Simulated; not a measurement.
`CBC(O)(F)F` + H–F → `OC(F)(F)F` + `BC`  (substitution at a C–B bond)

Computed with an electronic-structure code on PBE0-D4/def2-TZVP structures; ΔE is electronic, products minus reactants. CBS: MP2 limit from def2 TZ/QZ plus the TZ coupled-cluster correction, frozen cores. This one scheme is used for every species. Each species was taken in one conformer, which may not be the lowest.

```
     species  SCS-MP2/def2-TZVPP energy (Eh)
`CBC(O)(F)F`                      -378.38336
         H–F                      -100.33020
 `OC(F)(F)F`                      -412.93994
        `BC`                       -65.76813
```

Work out ΔE.

ΔE = (-412.93994) + (-65.76813) − (-378.38336) − (-100.33020) = 0.00549 Eh = +14.4 kJ/mol. CCSD(T)/CBS gives +24.6 kJ/mol.

Largest T1 diagnostic among the species: 0.013.

In def2-TZVPP, CCSD(T) changes the Hartree–Fock value by +34.1 kJ/mol (the triples alone add +3.5 kJ/mol) and MP2 changes it by +38.8 kJ/mol. The D4 term adds +7.0 kJ/mol with B3LYP and +4.0 kJ/mol with PBE0; it sums over pairs of atoms, weighted by their polarisabilities, and B3LYP, whose exchange is more repulsive, gets the larger term.

B3LYP here is the variant with VWN-RPA as its local correlation; programs differ in this.

Wall times of runs on species here (2 to 11 atoms): PBE0-D4/def2-TZVPP single point (4 runs), 0.15 to 2.9 s each on 2 to 4 threads; PBE0-D4/def2-TZVP vibrational analysis (3 runs), 1.2 to 60 s each on 2 threads. The processor was Arm Neoverse V1 (where recorded). Some hosts were shared, so the times are rough. The program was a development build.
